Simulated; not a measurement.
Geometry optimisation, RKS BHLYP-D4/def2-SVP.

Input file:

```yaml
crystal:
  periodic: [false, false, false]
  atoms:
    - { symbol: In, position_ang: [-0.021336, 0.236194, -0.04499] }
    - { symbol: Cl, position_ang: [0.111059, 0.401639, 2.361186] }
    - { symbol: Cl, position_ang: [2.099591, 0.350966, -1.026636] }
    - { symbol: C, position_ang: [-1.883359, 0.034925, -1.069828] }
    - { symbol: H, position_ang: [-2.323167, -0.926086, -0.793269] }
    - { symbol: H, position_ang: [-2.5429, 0.842516, -0.748164] }
    - { symbol: H, position_ang: [-1.72646, 0.077357, -2.147235] }
    - { symbol: H, position_ang: [0.366155, -2.524964, 0.973237] }
    - { symbol: H, position_ang: [0.318516, -2.008547, 1.4711] }
basis:
  gaussian: { orbitals: def2-SVP }
hamiltonian:
  xc: { name: BHLYP }
  dispersion: d4
relax:
  f_tol: 0.03
  max_steps: 50
output:
  orbitals: {}
```

Launched with:

```bash
$ dft run input.yaml --threads 2 --pin off --max-ram 3072MiB --backend cpu --events-out ev --progress --plain --runs-dir out
```

Problem. Where does it end, and by what steps?

Solution. The run converged. After 6 steps the energy has fallen by 0.104 eV; H8 moved furthest, 0.41 Å.

| step | energy less start (eV) | largest force component (eV/Å) | accepted |
| --- | --- | --- | --- |
| 0 | 0.0000 | 1.121 | yes |
| 1 | -0.0864 | 0.328 | yes |
| 2 | -0.0916 | 0.109 | yes |
| 3 | -0.0981 | 0.129 | yes |
| 4 | -0.0996 | 0.331 | yes |
| 5 | -0.1033 | 0.069 | yes |
| 6 | -0.1037 | 0.011 | yes |

```xyz
9
Properties=species:S:1:pos:R:3
In -0.011 0.288 0.086
Cl 0.112 0.731 2.391
Cl 2.106 0.371 -0.922
C -1.837 -0.034 -0.980
H -2.341 -0.907 -0.564
H -2.478 0.841 -0.861
H -1.622 -0.195 -2.036
H 0.260 -2.444 0.580
H 0.208 -2.166 1.280
```

Whether the end is a true minimum wasn't checked by a vibrational analysis.

Time of the run: 27 s on 2 threads of Intel(R) Xeon(R) Platinum 8259CL CPU @ 2.50GHz (Skylake/Cascade Lake) (shared host), peak memory 0.26 GiB.
